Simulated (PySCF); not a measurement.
Screening by computed properties: pick the candidate that meets the target.

Each SMILES stands for a single optimised conformer of the isolated species, non-relativistic unless stated. Electronic properties by PySCF.

Dipoles, sizes and rotational constants follow the conformer. The torsions of the flexible species, by atom-mapped SMILES:
- `[CH3:1][C:2]#[C:3][C@:4]([F:5])([CH2:6][CH3:7])[SiH2:8][OH:9]`: C3–C4–C6–C7 56°, C3–C4–Si8–O9 -62°, H–O9–Si8–C4 -34°
- `[SiH3:1][S:2][SiH2:3][N:4]([SiH3:5])[SiH3:6]`: Si1–S2–Si3–N4 178°, S2–Si3–N4–Si5 142°
- `[N:1]#[C:2]/[CH:3]=[C:4](\[C:5]#[N:6])[CH:7]([F:8])[F:9]`: C3–C4–C7–F8 11°
- `[CH3:1][CH2:2][CH2:3][CH2:4][O+:5]([CH3:6])[CH3:7]`: C1–C2–C3–C4 180°, C2–C3–C4–O5 56°, C3–C4–O5–C6 -165°
- `[F:1][c:2]1[cH:3][p:4][cH:5][c:6]([CH:7]2[CH2:8][CH2:9]2)[n:10]1`: C5–C6–C7–C8 -146°
- `[CH2:1]=[CH:2][C:3](=[CH2:4])[CH2:5][SiH2:6][SiH2:7][SiH3:8]`: C1–C2–C3–C4 180°, C2–C3–C5–Si6 80°, C3–C5–Si6–Si7 47°, C5–Si6–Si7–Si8 -80°

Problem. Wanted: smallest rotational constant between 0.6 GHz and 1 GHz (GFN2-xTB) and HOMO energy above -7.4 eV (PBE0/pcSseg-1), at GFN2-xTB geometries. Which candidate meets both?
A. `n1c(cpcc1F)C1CC1`
B. `[SiH3]S[SiH2]N([SiH3])[SiH3]`
C. `N#C/C=C(\C#N)C(F)F`
D. `CCCC[O+](C)C`
E. `CC#C[C@](F)(CC)[SiH2]O`

Solution. E. Computed values:
| species | smallest rotational constant | HOMO energy |
| --- | --- | --- |
| [SiH3]S[SiH2]N([SiH3])[SiH3] | 0.509 GHz | -7.32 eV |
| n1c(cpcc1F)C1CC1 | 0.633 GHz | -7.49 eV |
| CC#C[C@](F)(CC)[SiH2]O | 0.719 GHz | -7.16 eV |
| N#C/C=C(\C#N)C(F)F | 0.845 GHz | -9.22 eV |
| CCCC[O+](C)C | 1.185 GHz | -13.06 eV |

Problem. Wanted: dipole moment between 1 D and 1.5 D (PBE0/pcSseg-1) and HOMO–LUMO gap above 5.5 eV (PBE0/pcSseg-1), at GFN2-xTB geometries. Which candidate meets both?
A. `C=CC(=C)C[SiH2][SiH2][SiH3]`
B. `[SiH3]S[SiH2]N([SiH3])[SiH3]`
C. `CC#C[C@](F)(CC)[SiH2]O`
D. `Fc1cpcc(C2CC2)n1`

Solution. B. Computed values:
| species | dipole moment | HOMO–LUMO gap |
| --- | --- | --- |
| C=CC(=C)C[SiH2][SiH2][SiH3] | 0.59 D | 5.77 eV |
| [SiH3]S[SiH2]N([SiH3])[SiH3] | 1.12 D | 6.95 eV |
| CC#C[C@](F)(CC)[SiH2]O | 1.79 D | 7.44 eV |
| Fc1cpcc(C2CC2)n1 | 2.17 D | 5.26 eV |

Cost: 6 timed runs behind this (PBE0/pcSseg-1 NMR shielding; inputs of 11 to 22 atoms) took 22 s to 2.8 min of wall time each (median 52 s), on one thread of Arm Neoverse V1 or Arm Neoverse V2 (where recorded). Some hosts were shared with other jobs, which can slow a run.
